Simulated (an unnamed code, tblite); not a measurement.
Removing and adding an electron: diborane 1,1-di Me (C2H10B2). The state is a singlet with charge 0. Geometry: PBE0-D4/def2-SVP. The unnamed code, gas phase; energy differences of separate SCF runs; the oxidised species was run as a doublet alone; the reduced species was run as a doublet alone.

Cartesian coordinates in Å:
```
B -0.043 -0.035 -0.033
C 0.258 -1.561 -0.322
C -1.376 0.649 -0.541
H 0.139 0.233 1.301
B 1.149 0.937 0.886
H 2.162 0.410 1.272
H 0.915 2.100 1.102
H 1.040 0.729 -0.392
H 0.267 -1.744 -1.409
H -0.551 -2.190 0.086
H 1.211 -1.918 0.092
H -2.252 0.124 -0.124
H -1.457 0.553 -1.636
H -1.462 1.714 -0.284
```

The xTB rows come from tblite.

| level | −HOMO (eV) | vertical IE (eV) | −LUMO (eV) | vertical EA (eV) | HOMO–LUMO gap (eV) | IE − EA (eV) | remarks |
| --- | --- | --- | --- | --- | --- | --- | --- |
| GFN1-xTB | 12.23 | 15.19 | 5.79 | 2.50 | 6.44 | 12.70 | – |
| GFN2-xTB | 10.89 | 13.74 | 5.07 | 1.56 | 5.82 | 12.18 | – |
| r2SCAN-D4/def2-TZVPD | 7.78 | – | 0.99 | -0.73 | 6.79 | – | HOMO above zero (-1 doublet) |
| PBE0-D4/def2-TZVPD | 8.87 | – | 0.37 | -0.67 | 8.50 | – | HOMO above zero (-1 doublet) |

(1) Estimate the rows for PBE-D4/def2-TZVP, PBE-D4/def2-TZVPD, r2SCAN-D4/def2-TZVP, PBE0-D4/def2-TZVP.

Results:

(1) 
```
              level  −HOMO (eV)  vertical IE (eV)  −LUMO (eV)  vertical EA (eV)  HOMO–LUMO gap (eV)  IE − EA (eV)                       remarks
   PBE-D4/def2-TZVP        7.47             10.48        1.34                 –                6.14             –                             –
  PBE-D4/def2-TZVPD        7.49                 –        1.36             -0.54                6.12             –  HOMO above zero (-1 doublet)
r2SCAN-D4/def2-TZVP        7.78             10.63        0.98                 –                6.80             –                             –
  PBE0-D4/def2-TZVP        8.86             10.92        0.34                 –                8.52             –                             –
```

   A HOMO above zero means that the electron is unbound at that level or that self-interaction error raises the level; the energy of removing that electron tells which. Raw xTB energy differences between charge states are shifted by several eV; the methods need an empirical correction for them. A negative affinity means that the extra electron isn't bound; its size then hangs on the basis.

Wall time of the runs with 14 atoms in the input: PBE-D4/def2-TZVP single point in the unnamed code (2 runs), 1.3 to 1.9 s each on 4 threads; PBE0-D4/def2-TZVP single point in the unnamed code (2 runs), 1.2 to 2.4 s each on 4 threads; r2SCAN-D4/def2-TZVP single point in the unnamed code (2 runs), 2 to 3.7 s each on 4 threads; PBE-D4/def2-TZVPD single point in the unnamed code (2 runs), 1.8 to 14 s each on 4 threads; PBE0-D4/def2-TZVPD single point in the unnamed code (2 runs), 2 to 16 s each on 4 threads; r2SCAN-D4/def2-TZVPD single point in the unnamed code (2 runs), 3.2 to 24 s each on 4 threads. They ran on Arm Neoverse V2. The hosts were shared, so the times are rough. The unnamed code was a development build.
